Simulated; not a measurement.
Effect of the nuclear size on neutral meitnerium, [Rn] 5f14 6d7 7s2. Method: Dirac Kohn-Sham, PBE, spin-unpolarised, spherical densities, finite nucleus; open shells are shared between the two j in proportion to 2j + 1; Fermi nuclear charge, rms radius 6.02 fm; computed with a radial shooting solver on a logarithmic mesh with Libxc functionals. The rms radius is varied about that value; shifts are against it.

rms radius (fm) = 5.0745: total energy shift (eV) -585; density at nucleus (e/bohr^3) 3.099e+07; 1s1/2 shift (meV) -211000; 2s1/2 shift (meV) -43400; 6s1/2 shift (meV) -197; 6p1/2 shift (meV) -19.5; 7s1/2 shift (meV) -18.6; 6d5/2 shift (meV) 8.07; 7p1/2 (empty) shift (meV) 1.33
rms radius (fm) = 5.6464: total energy shift (eV) -233; density at nucleus (e/bohr^3) 2.827e+07; 1s1/2 shift (meV) -84100; 2s1/2 shift (meV) -17300; 6s1/2 shift (meV) -78.3; 6p1/2 shift (meV) -7.78; 7s1/2 shift (meV) -7.41; 6d5/2 shift (meV) 3.21; 7p1/2 (empty) shift (meV) 0.527
rms radius (fm) = 6.0196: total energy shift (eV) 0; density at nucleus (e/bohr^3) 2.675e+07; 1s1/2 shift (meV) 0.000; 2s1/2 shift (meV) 0.000; 6s1/2 shift (meV) 0.000; 6p1/2 shift (meV) 0.000; 7s1/2 shift (meV) 0.000; 6d5/2 shift (meV) 0.000; 7p1/2 (empty) shift (meV) 0.000
rms radius (fm) = 6.447: total energy shift (eV) 269; density at nucleus (e/bohr^3) 2.521e+07; 1s1/2 shift (meV) 97300; 2s1/2 shift (meV) 20000; 6s1/2 shift (meV) 90.4; 6p1/2 shift (meV) 9.04; 7s1/2 shift (meV) 8.55; 6d5/2 shift (meV) -3.71; 7p1/2 (empty) shift (meV) -0.607
rms radius (fm) = 7.1152: total energy shift (eV) 694; density at nucleus (e/bohr^3) 2.314e+07; 1s1/2 shift (meV) 251000; 2s1/2 shift (meV) 51500; 6s1/2 shift (meV) 233; 6p1/2 shift (meV) 23.4; 7s1/2 shift (meV) 22.0; 6d5/2 shift (meV) -9.59; 7p1/2 (empty) shift (meV) -1.56

Slopes of the eigenvalues against <r^2> in GHz/fm^2, as finite differences over the two radii next to the reference (eigenvalue slopes, not the field-shift constants of lines): 1s1/2 4530000, 2s1/2 930000, 6s1/2 4210, 6p1/2 420, 7s1/2 399, 6d5/2 -173, 7p1/2 (empty) -28.3.

Run times: 5 timed runs behind this needed 0.21 s of wall time each, on one thread (processor not recorded).
